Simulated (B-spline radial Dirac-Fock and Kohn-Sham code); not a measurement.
# Atomic SCF run for Pa

ΔSCF core binding energies without Breit or QED terms, calculated with a B-spline atomic structure program. Keys: rel is the Hamiltonian (dirac, or spin-free x2c and nr, where L3 and M5 stand for the whole 2p and 3d shells), method is hf or an exchange,correlation pair (spin-unpolarised, also for the hole states), nuc the nuclear model, radius_factor scales its radius, rmax is the box in bohr, h the logarithmic mesh step, order the B-spline order, points the quadrature points per cell, c_factor scales the speed of light, and damp, ndamp, maxit and tol steer the iteration. The run stops when the commutator error falls below 10·tol·max(1, Z/10), or the numerical noise floor, and the energy has settled to about 1e-8 Ha; the virial ratio is −V/T.

Input (task.json):

```json
{"items": [{"Z": 91, "q": 0, "cfg": [[1, 0, 2], [2, 0, 2], [2, 1, 6], [3, 0, 2], [3, 1, 6], [3, 2, 10], [4, 0, 2], [4, 1, 6], [4, 2, 10], [4, 3, 14], [5, 0, 2], [5, 1, 6], [5, 2, 10], [5, 3, 2], [6, 0, 2], [6, 1, 6], [6, 2, 1], [7, 0, 2]], "A": 231, "rrms": 5.6995, "do": "settings", "holes": ["K", "L3", "M5"],
  "settings": [{"rel": "dirac", "method": "hf", "nuc": "fermi", "radius_factor": 1.0, "rmax": 45.0, "h": 0.3, "order": 3, "points": 10, "c_factor": 1.0, "maxit": 50, "damp": 0.5, "ndamp": 3, "tol": 1e-08}]}]}
```

Command: `python xray2_run.py task.json out`

Ground-state iterations:

```
iter   energy (Ha)        error
   1   -27265.87094477  3.42e+00
   2   -27268.82361076  1.89e-01
   3   -27269.74325616  7.17e-02
   4   -27269.85343567  2.99e-02
   5   -27269.87168341  8.70e-03
   6   -27269.87442503  3.32e-03
   7   -27269.87476723  1.06e-03
   8   -27269.87483319  6.71e-04
   9   -27269.87486099  1.30e-04
  10   -27269.87486165  2.33e-05
  11   -27269.87486170  3.05e-06
  12   -27269.87486170  6.66e-07
```

The ground state converged in 12 iterations, with total energy -27269.87486 Ha, virial ratio 1.82279 and highest orbital energy -5.03 eV. ΔSCF binding energies: K (1s) 113304.9 eV, L3 (2p3/2) 16793.8 eV, M5 (3d5/2) 3456.1 eV.

Problem. One setting is unsound. Which, and why?

Solution. order is too low for an accurate radial basis. With the default settings (Dirac Hartree-Fock): The ground state converged in 12 iterations, with total energy -27274.23087 Ha, virial ratio 1.82281 and highest orbital energy -4.96 eV. ΔSCF binding energies: K (1s) 113306.5 eV, L3 (2p3/2) 16791.3 eV, M5 (3d5/2) 3453.2 eV.
